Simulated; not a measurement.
The numbers below are computed, except where a source is named.
Q: The radon ion Rn2+ is in [Hg] 6p4. Code: a radial shooting solver on a logarithmic mesh with Libxc functionals. Model: non-relativistic Kohn-Sham, PBE, spin-polarised, spherical densities, point nucleus. Open shells are filled with parallel spins first. One electron is removed from 6s, 5p, 6p, 5d in turn, with full relaxation. Which removal costs least, and what does each cost?

A: 6p 28.161 eV; 6s 38.647 eV; 5d 79.137 eV; 5p 148.22 eV. The 6p electron leaves first.

Run times: 5 timed runs behind this took 0.28 to 0.3 s of wall time each (median 0.28 s), on one thread (processor not recorded).
